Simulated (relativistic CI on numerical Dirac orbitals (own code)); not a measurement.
# Line list: Electric-dipole lines, Fl XLVI

These numbers are calculated, not measured: Dirac-Coulomb-Breit CI, separate exchange-only KLI orbitals for each configuration, model QED, unscaled Slater integrals (own radial code, finite nucleus).

Configurations in the expansion (outside the closed core [Kr] 4d10 4f14): 5s2.5p6.5d, 5s2.5p6.5f, 5s2.5p5.5d2, 5s2.5p6.5g, 5s2.5p5.5d.5f, 5s2.5p6.6s, 5s.5p6.5d2, 5s2.5p5.5d.5g, 5s2.5p6.6p, 5s.5p6.5d.5f, 5s2.5p6.6d, 5s2.5p5.5d.6s, 5p6.5d3, 5p5.5d4, 5p5.5d3.5f. Double excitations out of closed p, d and f shells are left out; levels of such configurations are missing from the list, as are those of other unlisted configurations, and high levels can miss mixing partners. These lack a partner that the ground configuration has and come out too high: 5s2.5p5.5d.5g, 5s2.5p5.5d.6s.

| λ vac (Å) | Lower | Upper | A (s⁻¹) | E lower (eV) | E upper (eV) |
| --- | --- | --- | --- | --- | --- |
| 22.620 | 5s2.5p6.5d 2D_5/2 [2] | 5s2.5p5.5d.6s 2D°_5/2 [141] | 5.18e+12 | 46.729 | 594.855 |
| 22.762 | 5s2.5p6.5d 2D_3/2 [1] | 5s2.5p5.5d.6s 2F°_5/2 [128] | 5.58e+12 | 0.000 | 544.702 |
| 22.889 | 5s2.5p6.5d 2D_5/2 [2] | 5s2.5p5.5d.6s 2F°_7/2 [138] | 4.99e+12 | 46.729 | 588.413 |
| 25.547 | 5s2.5p6.5d 2D_3/2 [1] | 5s2.5p5.5d2 2D°_3/2 [69] | 1.64e+13 | 0.000 | 485.313 |
| 25.661 | 5s2.5p6.5d 2D_5/2 [2] | 5s2.5p5.5d2 2P°_3/2 [119] | 1.07e+13 | 46.729 | 529.886 |
| 25.715 | 5s2.5p6.5d 2D_5/2 [2] | 5s2.5p5.5d2 2F°_7/2 [118] | 1.08e+13 | 46.729 | 528.871 |
| 25.819 | 5s2.5p6.5d 2D_5/2 [2] | 5s2.5p5.5d2 2D°_5/2 [117] | 1.10e+13 | 46.729 | 526.942 |
| 29.198 | 5s2.5p5.5d2 2H°_11/2 [13] | 5s.5p6.5d2 2G_9/2 [150] | 5.18e+12 | 221.314 | 645.952 |
| 29.261 | 5s2.5p5.5d2 2G°_7/2 [6] | 5s.5p6.5d2 4F_5/2 [143] | 6.05e+12 | 175.061 | 598.786 |
| 29.342 | 5s2.5p5.5d2 4G°_9/2 [9] | 5s.5p6.5d2 4F_7/2 [147] | 5.32e+12 | 217.259 | 639.812 |
| 44.511 | 5s2.5p5.5d2 4F°_5/2 [5] | 5s2.5p5.5d.5f 2G_7/2 [49] | 1.76e+12 | 173.962 | 452.507 |
| 44.533 | 5s2.5p6.5d 2D_3/2 [1] | 5s2.5p6.5f 2F°_5/2 [29] | 4.46e+12 | 0.000 | 278.407 |
| 44.785 | 5s2.5p5.5d2 4D°_3/2 [3] | 5s2.5p5.5d.5f 4F_5/2 [45] | 2.10e+12 | 170.365 | 447.210 |
| 44.892 | 5s2.5p5.5d2 2G°_7/2 [6] | 5s2.5p5.5d.5f 2H_9/2 [48] | 2.92e+12 | 175.061 | 451.243 |
| 45.273 | 5s2.5p5.5d2 4D°_1/2 [4] | 5s2.5p5.5d.5f 4F_3/2 [44] | 2.39e+12 | 172.151 | 446.009 |
| 45.304 | 5s2.5p5.5d2 2G°_9/2 [19] | 5s2.5p5.5d.5f 2H_11/2 [93] | 2.74e+12 | 228.620 | 502.290 |
| 45.353 | 5s2.5p5.5d2 2H°_11/2 [13] | 5s2.5p5.5d.5f 4H_13/2 [82] | 2.95e+12 | 221.314 | 494.690 |
| 45.493 | 5s2.5p5.5d2 4G°_9/2 [9] | 5s2.5p5.5d.5f 2H_11/2 [74] | 1.88e+12 | 217.259 | 489.795 |
| 45.667 | 5s2.5p5.5d2 2G°_7/2 [14] | 5s2.5p5.5d.5f 2H_9/2 [80] | 1.85e+12 | 221.978 | 493.477 |
| 49.977 | 5s2.5p6.5f 2F°_5/2 [29] | 5s2.5p5.5d.5f 2G_7/2 [116] | 4.88e+12 | 278.407 | 526.488 |
| 50.042 | 5s2.5p5.5d2 4F°_9/2 [26] | 5s2.5p5.5d.5f 2H_11/2 [109] | 2.63e+12 | 268.138 | 515.899 |
| 50.108 | 5s2.5p6.5d 2D_5/2 [2] | 5s2.5p5.5d2 2D°_5/2 [33] | 3.47e+12 | 46.729 | 294.164 |
| 50.165 | 5s2.5p5.5d2 4G°_11/2 [23] | 5s2.5p5.5d.5f 4H_13/2 [101] | 2.78e+12 | 263.707 | 510.858 |
| 50.197 | 5s2.5p6.5d 2D_5/2 [2] | 5s2.5p6.5f 2F°_7/2 [32] | 2.87e+12 | 46.729 | 293.726 |
| 50.266 | 5s2.5p6.5d 2D_3/2 [1] | 5s2.5p5.5d2 2P°_1/2 [22] | 2.81e+12 | 0.000 | 246.655 |
| 50.738 | 5s2.5p6.5d 2D_5/2 [2] | 5s2.5p5.5d2 2P°_3/2 [31] | 2.50e+12 | 46.729 | 291.090 |
| 51.312 | 5s2.5p6.5d 2D_3/2 [1] | 5s2.5p5.5d2 2D°_3/2 [21] | 2.46e+12 | 0.000 | 241.627 |
| 51.819 | 5s2.5p6.5f 2F°_7/2 [32] | 5s2.5p5.5d.5f 2G_9/2 [122] | 4.72e+12 | 293.726 | 532.991 |
| 52.325 | 5s2.5p5.5d2 4G°_9/2 [9] | 5s2.5p5.5d.5f 2H_11/2 [50] | 9.58e+11 | 217.259 | 454.208 |
| 52.438 | 5s2.5p6.5d 2D_3/2 [1] | 5s2.5p5.5d2 2F°_5/2 [20] | 1.00e+12 | 0.000 | 236.439 |

Terms are leading LS components. Brackets give the number of a level in order of energy, since labels repeat. The list gives strong lines, with weight on those to low levels, without lines whose two gauges differ by over a factor of 2.5, among the lowest 200 of 1745 levels, so that lines to higher ones, which can be the strongest, are missing. Levels whose partners in the same complex of configurations lie outside the list can be far off, and so can their lines. Rates are taken at the computed energies, electric ones in the length gauge.

At this charge energies of transitions that change n are usually good to better than 1 %, and those within a shell (Δn = 0) to a few per cent.

LS names give the leading component of a level, which can be under half, so a name can repeat, a term be missing and a line seem to break the LS rules.

Timing: the calculation behind this needed 2.4 s on one thread of AMD EPYC 7R43 (Zen 3). The host was shared with other jobs.
